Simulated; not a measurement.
Values are calculated unless marked as measured or tabulated.
All-electron atom: No XIII in [Xe] 4f14 5d10 5f4 6s1.75 6p6 6d0.25 (fractional occupations, a model configuration).

Level of theory: Dirac Kohn-Sham, exchange-only B88, spin-unpolarised, spherical densities, finite nucleus; open shells fill j = l - 1/2 first; Fermi nuclear charge, rms radius 5.9 fm (estimated from 0.836 A^(1/3) + 0.57 fm) (a radial shooting solver on a logarithmic mesh with Libxc functionals).

Energy parts (hartree):
total: -36712.0763
kinetic: 47979.5302
electron-nucleus: -96790.4359
Hartree: 12667.8131
exchange: -568.9836

Orbitals (lengths in bohr, moments of r in powers of bohr; <r^-3> diverges for s and p1/2; r(max) is where P^2 peaks):
| orbital | occ. | eigenvalue (hartree) | r(max) | <r> | <r^-3> |
|---|---|---|---|---|---|
| 1s1/2 | 2 | -5502.209 | 0.006636 | 0.01162 | - |
| 2s1/2 | 2 | -1077.716 | 0.04114 | 0.04785 | - |
| 2p1/2 | 2 | -1045.161 | 0.02831 | 0.03804 | - |
| 2p3/2 | 4 | -806.7975 | 0.03864 | 0.04974 | 51760 |
| 3s1/2 | 2 | -287.4316 | 0.1170 | 0.1253 | - |
| 3p1/2 | 2 | -272.0932 | 0.1074 | 0.1169 | - |
| 3p3/2 | 4 | -215.7070 | 0.1276 | 0.1377 | 13450 |
| 3d3/2 | 4 | -191.5928 | 0.09731 | 0.1180 | 2418 |
| 3d5/2 | 6 | -180.9370 | 0.1025 | 0.1240 | 1738 |
| 4s1/2 | 2 | -83.96285 | 0.2590 | 0.2699 | - |
| 4p1/2 | 2 | -76.74561 | 0.2539 | 0.2664 | - |
| 4p3/2 | 4 | -61.26864 | 0.2918 | 0.3057 | 3765 |
| 4d3/2 | 4 | -49.90114 | 0.2782 | 0.2987 | 650.3 |
| 4d5/2 | 6 | -47.18427 | 0.2885 | 0.3099 | 453.0 |
| 4f5/2 | 6 | -32.22838 | 0.2395 | 0.2913 | 118.9 |
| 4f7/2 | 8 | -31.46229 | 0.2439 | 0.2965 | 109.6 |
| 5s1/2 | 2 | -26.18080 | 0.5232 | 0.5417 | - |
| 5p1/2 | 2 | -23.12571 | 0.5320 | 0.5550 | - |
| 5p3/2 | 4 | -18.91512 | 0.6044 | 0.6311 | 1029 |
| 5d3/2 | 4 | -14.37443 | 0.6328 | 0.6748 | 158.9 |
| 5d5/2 | 6 | -13.72126 | 0.6540 | 0.6977 | 109.7 |
| 6s1/2 | 1.75 | -9.83330 | 1.026 | 1.061 | - |
| 6p1/2 | 2 | -8.69316 | 1.076 | 1.120 | - |
| 5f5/2 | 4 | -8.42244 | 0.7227 | 0.8133 | 21.38 |
| 5f7/2 | 0 | -8.28811 | 0.7339 | 0.8258 | 19.61 |
| 6p3/2 | 4 | -7.58759 | 1.215 | 1.259 | 273.4 |
| 6d3/2 | 0.25 | -5.98784 | 1.363 | 1.423 | 38.92 |
| 6d5/2 | 0 | -5.82723 | 1.403 | 1.462 | 27.26 |
| 7s1/2 | 0 | -5.03240 | 1.894 | 1.891 | - |
| 7p1/2 | 0 | -4.56267 | 2.013 | 2.007 | - |
| 7p3/2 | 0 | -4.15487 | 2.222 | 2.196 | 104.3 |

The highest occupied level is 6d3/2 at -162.94 eV. The configuration is held as typed, so some empty levels lie below it. The density falls to 0.001 e/bohr^3 at r = 2.52 bohr. The electron density at the nucleus is 1.45e+07 e/bohr^3.

Time and hardware: the calculation behind this took 0.27 s (wall time) on one thread of Arm Neoverse N1. The host was shared with other jobs.
